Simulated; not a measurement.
`[CH3][GeH]([NH2])[Cl]` + H₂S → `[CH3][GeH]([SH])[Cl]` + NH₃ at 500 K and 1 bar (ligand exchange at a Ge–N bond).

Isolated molecules relaxed with PBE0-D4/def2-TZVP; ΔE leaves out vibrations. CBS: MP2 limit from def2 TZ/QZ plus the TZ coupled-cluster correction, frozen cores. This one scheme is used for every species. For Ge outer-core shells are correlated without core-valence functions, which leaves a few kJ/mol of doubt a bond. Scalar relativity is left out up to krypton. Each species was taken in one conformer, which may not be the lowest.

```tsv
species	CCSD(T)/CBS energy (Eh)	H − E (kJ/mol)	S (J/(mol·K))
`[CH3][GeH]([NH2])[Cl]`	-2632.32972	235.5	409.9
H₂S	-398.97279	57.0	224.0
`[CH3][GeH]([SH])[Cl]`	-2974.80654	192.0	420.2
NH₃	-56.50880	108.2	211.8
```

H − E and S are ideal-gas, rigid-rotor, harmonic terms from PBE0-D4/def2-TZVP, for one conformer and one mirror image of each species. 1 Eh = 2625.50 kJ/mol, R = 8.31446 J/(mol·K).

Q: By hand: ΔE, ΔH, ΔS and ΔG.

A: ΔE = (-2974.80654) + (-56.50880) − (-2632.32972) − (-398.97279) = -0.01283 Eh = -33.7 kJ/mol. Δ(H − E) = 192.0 + 108.2 − 235.5 − 57.0 = 7.7, so ΔH = -26.0 kJ/mol. ΔS = 420.2 + 211.8 − 409.9 − 224.0 = -1.9 J/(mol·K). ΔG = -26.0 − 500 × (-1.9)/1000 = -25.1 kJ/mol.

Q: By hand: the equilibrium constant, and the temperature at which ΔG would vanish if ΔH and ΔS stayed fixed.

A: log₁₀ K = −ΔG/(RT ln 10) = 2.6. ΔG = 0 at ΔH/ΔS = 13684 K, far beyond where these terms or the molecules hold.

The number of gas molecules stays the same, so ΔS is small and ΔH decides. A doubt of 5 kJ/mol in ΔE shifts log₁₀ K by 0.5 here. Other conformers and mirror images would add mixing entropy, several J/(mol·K) or more a flexible species. These are equilibria of isolated gas molecules and say nothing of rates. Largest T1 diagnostic: 0.010 (customary marks: 0.02 for closed shells, 0.045 for open ones).

Wall-clock times of runs on species here (3 to 10 atoms): PBE0-D4/def2-TZVP relaxation (4 runs), 0.6 s to 1.7 min each on 2 to 4 threads, plus one NVIDIA H100 GPU for one of the runs; PBE0-D4/def2-TZVP vibrational analysis (4 runs), 2.9 s to 2.4 min each on 2 to 4 threads, plus one NVIDIA H100 GPU for one of the runs. They ran on AMD EPYC 7R13 or Arm Neoverse V1 (where recorded). Some hosts and some GPUs were shared with other jobs. The program was a development build.
